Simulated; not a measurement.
Species: Mg4+. Configuration: 1s1.5 2s2 2p4 3s0.5 (fractional occupations, a model configuration). All-electron calculation, non-relativistic Kohn-Sham, SOGGA, spin-polarised, spherical densities, point nucleus; open shells are filled with parallel spins first. Program: a radial shooting solver on a logarithmic mesh with Libxc functionals.

Unscreened Slater integrals over Kohn-Sham orbitals (eV). They are taken over the spin-up orbitals. Empty in this configuration: 3p.

| integral | value |
|---|---|
| F0(3s,3s) | 13.419 |
| F0(3s,2p) | 17.660 |
| G1(3s,2p) | 1.5637 |
| F0(3s,2s) | 17.444 |
| G0(3s,2s) | 1.2431 |
| F0(3s,1s) | 19.643 |
| G0(3s,1s) | 0.68611 |
| F0(3s,3p) | 13.116 |
| G1(3s,3p) | 8.8112 |
| F0(2p,2p) | 43.818 |
| F2(2p,2p) | 20.402 |
| F0(2p,2s) | 41.168 |
| G1(2p,2s) | 24.292 |
| F0(2p,1s) | 60.950 |
| G1(2p,1s) | 9.0596 |
| F0(2p,3p) | 17.226 |
| F2(2p,3p) | 3.5761 |
| G0(2p,3p) | 1.4890 |
| G2(2p,3p) | 1.5271 |
| F0(2s,2s) | 39.416 |
| F0(2s,1s) | 55.521 |
| G0(2s,1s) | 4.6949 |
| F0(2s,3p) | 16.934 |
| G1(2s,3p) | 1.1508 |
| F0(1s,1s) | 198.25 |
| F0(1s,3p) | 19.312 |
| G1(1s,3p) | 1.2541 |
| F0(3p,3p) | 12.842 |
| F2(3p,3p) | 6.5860 |

Derived for the open shells (J is the average intra-shell exchange parameter used in DFT+U). 2p: J = F2/5 = 4.080 eV; in LS coupling 1D lies 6 F2/25 = 4.896 eV above 3P.

Timing: the calculation behind this needed 0.09 s on one thread (processor not recorded).
